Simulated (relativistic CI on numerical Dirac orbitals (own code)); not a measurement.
Method of calculation: Dirac-Coulomb-Breit CI, orbitals from a KLI potential per configuration, QED by a radiative potential, unscaled Slater integrals (own radial code, finite nucleus).

CI space (outside the closed core 1s2): 2s²2p⁵, 2s2p⁶, 2s²2p⁴3s, 2s²2p⁴3p, 2p⁶3s, 2s²2p⁴3d, 2p⁶3p, 2p⁶3d, 2s2p⁵3s, 2s2p⁵3p, 2s2p⁵3d, 2s²2p⁴4s, 2s²2p⁴4p, 2s²2p⁴4d, 2s²2p⁴4f, 2s²2p³3s², 2s²2p³3s3p, 2s²2p⁴5s, 2s²2p³3s3d, 2s²2p⁴5p, 2s²2p³3p², 2s²2p⁴5d, 2s²2p⁴5f, 2s²2p⁴5g, 2s²2p³3p3d, 2s2p⁵4s, 2s2p⁵4p, 2s2p⁴3s², 2s²2p³3d², 2s2p⁵4d, 2s2p⁵4f, 2s2p⁴3s3p, 2s2p⁴3s3d, 2s2p⁴3p², 2s2p⁴3p3d, 2s2p⁵5s. Levels of other configurations are missing.

At this charge energies of transitions that change n are usually good to better than 1 %, and those within a shell (Δn = 0) to a few per cent.

Outline of the computed level scheme of Cm LXXXVIII. Lowest level of each configuration: 2s²2p⁵ ²P°3/2 at 0.0 eV; 2s2p⁶ ²S1/2 at 5583.7 eV; 2s²2p⁴3s ⁴P5/2 at 14135.5 eV; 2s²2p⁴3p ²D°5/2 at 14348.2 eV; 2s²2p⁴3d ²F7/2 at 15933.2 eV; 2s2p⁵3s ⁴P°5/2 at 19642.8 eV; 2s2p⁵3p ²D5/2 at 19860.4 eV; 2s²2p⁴4s ⁴P5/2 at 20588.0 eV.

Some strong electric-dipole decays among the lowest 45 levels: 2s²2p⁴3d ²P3/2 → 2s²2p⁵ ²P°3/2 (5.9e+15 s⁻¹); 2s²2p⁴3d ²D5/2 → 2s²2p⁵ ²P°3/2 (5.2e+15 s⁻¹); 2s²2p⁴3d ²D5/2 → 2s²2p⁵ ²P°3/2 (2.9e+15 s⁻¹); 2s²2p⁴3d ²P1/2 → 2s²2p⁵ ²P°3/2 (2.2e+15 s⁻¹); 2s2p⁵3p ²P1/2 → 2s²2p⁵ ²P°3/2 (1.6e+15 s⁻¹); 2s2p⁵3p ²D5/2 → 2s²2p⁵ ²P°3/2 (1.6e+15 s⁻¹); 2s²2p⁴3d ⁴P1/2 → 2s²2p⁵ ²P°3/2 (1.3e+15 s⁻¹); 2s2p⁵3p ²D3/2 → 2s²2p⁵ ²P°3/2 (1.0e+15 s⁻¹).

LS names give the leading component of a level, which can be under half, so a name can repeat, a term be missing and a line seem to break the LS rules.

Cost: the run behind this took 2.7 s on one thread (processor not recorded).
